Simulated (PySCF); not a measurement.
One of the candidates below gave these computed data.

All candidates are C3H13FSSi3.

| technique | computed result |
| --- | --- |
| Dipole | 0.88 D [PBE0/pcSseg-1] |
| 1H NMR | chemical shifts (computed TMS as zero) by class: 5.91 (1 H), 5.78 (1 H), 4.67 (1 H), 4.15 (1 H), 3.65 (1 H), 3.13 (1 H), 2.54 (1 H), 1.56 (3 H), 1.50 (1 H), 1.21 (1 H), 0.98 (1 H) ppm [GIAO PBE0/pcSseg-1] |
| Rotational structure | rotational constants A, B, C: 1.222, 0.612, 0.511 GHz [GFN2-xTB] |
| NMR, other nuclei | isotropic shieldings of nuclei other than C and H, by class: 430 (1 F), 331 (1 Si), 423 (1 Si), 483 (1 Si), 511 (1 S) ppm [GIAO PBE0/pcSseg-1] |
| 13C NMR | chemical shifts (computed TMS as zero) by class: 43.9 (1 C), 34.6 (1 C), 28.6 (1 C) ppm [GIAO PBE0/pcSseg-1] |

Electronic properties: PySCF, gas phase, density fitting. Levels stand in brackets. The structure is a single GFN2-xTB conformer in the gas phase; no vibrational or solvent corrections. NMR values are class means; diastereotopic atoms form classes of their own.

Question: Which candidate is it?
A. `CS[SiH2][C@](F)([SiH3])C[SiH3]`
B. `FCCC([SiH3])([SiH3])S[SiH3]`
C. `CS[C@@](F)([SiH3])C[SiH2][SiH3]`
D. `F[C@H]([SiH3])C[SiH2]CS[SiH3]`
E. `C[C@H](S)C[SiH2][SiH2][SiH2]F`

Answer: E. It is `C[C@H](S)C[SiH2][SiH2][SiH2]F`. Numbering: `[CH3:1][C@H:2]([SH:3])[CH2:4][SiH2:5][SiH2:6][SiH2:7][F:8]`. Its formula, C3H13FSSi3, gives 0 degrees of unsaturation, so no ring and no π bond. 3 carbons fall into 3 classes; from least to most shielded: sp3 carbon bound to sulfur [C2] (43.9 ppm), methyl carbon [C1] (34.6 ppm), sp3 carbon bound to silicon [C4] (28.6 ppm). Hydrogen classes from least to most shielded: 1 H on a fluorine-bound silicon, Si7 (5.91 ppm), 1 H on a fluorine-bound silicon, Si7 (5.78 ppm), 1 H on an SiH2 silicon, Si5 (4.67 ppm), 1 H on an SiH2 silicon, Si5 (4.15 ppm), 1 H on an SiH2 silicon, Si6 (3.65 ppm), 1 H on an SiH2 silicon, Si6 (3.13 ppm), 1 H on an sp3 carbon bound to sulfur, C2 (2.54 ppm), 3 H on a methyl carbon, C1 (1.56 ppm, a mean of values up to 0.9 ppm apart in this geometry), 1 H on an sp3 carbon bound to silicon, C4 (1.50 ppm), 1 H on a thiol sulfur, S3 (1.21 ppm), 1 H on an sp3 carbon bound to silicon, C4 (0.98 ppm). The other shieldings belong to: 430 ppm, silicon-bound fluorine [F8]; 331 ppm, fluorine-bound silicon [Si7]; 423 ppm, SiH2 silicon [Si5]; 483 ppm, SiH2 silicon [Si6]; 511 ppm, thiol sulfur [S3]. The optimised geometry has point group C1 and is an asymmetric top.

The others, at the same levels:
- `CS[SiH2][C@](F)([SiH3])C[SiH3]` fails: its computed 13C shifts are 91.6 (1 C), 21.2 (1 C), 14.0 (1 C) ppm, 1H shifts are 4.96 (1 H), 4.77 (1 H), 4.08 (3 H), 4.01 (3 H), 2.05 (3 H), 1.98 (1 H), 1.30 (1 H) ppm and rotational constant A is 1.587 GHz (against 1.222 GHz).
- `FCCC([SiH3])([SiH3])S[SiH3]` fails: its computed 13C shifts are 83.8 (1 C), 39.3 (1 C), 13.9 (1 C) ppm, 1H shifts are 5.13 (2 H), 4.65 (3 H), 4.08 (6 H), 2.23 (2 H) ppm and rotational constant A is 0.893 GHz (against 1.222 GHz).
- `F[C@H]([SiH3])C[SiH2]CS[SiH3]` fails: its computed 13C shifts are 88.1 (1 C), 23.0 (1 C), 11.5 (1 C) ppm, 1H shifts are 4.98 (1 H), 4.70 (1 H), 4.61 (3 H), 4.24 (1 H), 3.92 (3 H), 1.74 (1 H), 1.74 (1 H), 1.37 (1 H), 0.84 (1 H) ppm and rotational constant A is 2.939 GHz (against 1.222 GHz).
- `CS[C@@](F)([SiH3])C[SiH2][SiH3]` fails: its computed 13C shifts are 105.0 (1 C), 27.0 (1 C), 18.4 (1 C) ppm, 1H shifts are 4.18 (1 H), 4.04 (3 H), 3.95 (1 H), 3.47 (3 H), 2.41 (3 H), 1.93 (1 H), 1.54 (1 H) ppm and rotational constant A is 1.535 GHz (against 1.222 GHz).

Each candidate is one conformer, not necessarily the lowest. Dipoles, sizes and rotational constants follow the conformer. The torsions of the flexible species, by atom-mapped SMILES:
- `[CH3:1][S:2][SiH2:3][C@:4]([F:5])([SiH3:6])[CH2:7][SiH3:8]`: C1–S2–Si3–C4 -175°, S2–Si3–C4–F5 -179°, Si3–C4–C7–Si8 -165°
- `[F:1][CH2:2][CH2:3][C:4]([SiH3:5])([SiH3:6])[S:7][SiH3:8]`: F1–C2–C3–C4 -170°, C2–C3–C4–Si5 -54°, C3–C4–S7–Si8 44°
- `[F:1][C@H:2]([SiH3:3])[CH2:4][SiH2:5][CH2:6][S:7][SiH3:8]`: F1–C2–C4–Si5 -54°, C2–C4–Si5–C6 -179°, C4–Si5–C6–S7 158°, Si5–C6–S7–Si8 70°
- `[CH3:1][S:2][C@@:3]([F:4])([SiH3:5])[CH2:6][SiH2:7][SiH3:8]`: C1–S2–C3–F4 -41°, S2–C3–C6–Si7 171°, C3–C6–Si7–Si8 -56°

The conformers of `C[C@H](S)C[SiH2][SiH2][SiH2]F` aren't listed.

Cost: 5 timed runs behind this (PBE0/pcSseg-1 NMR shielding; inputs of 21 atoms) needed 49 s to 3.6 min of wall time each (median 89 s), on one thread of various Arm Neoverse and Intel Xeon processors. The hosts were shared with other jobs.
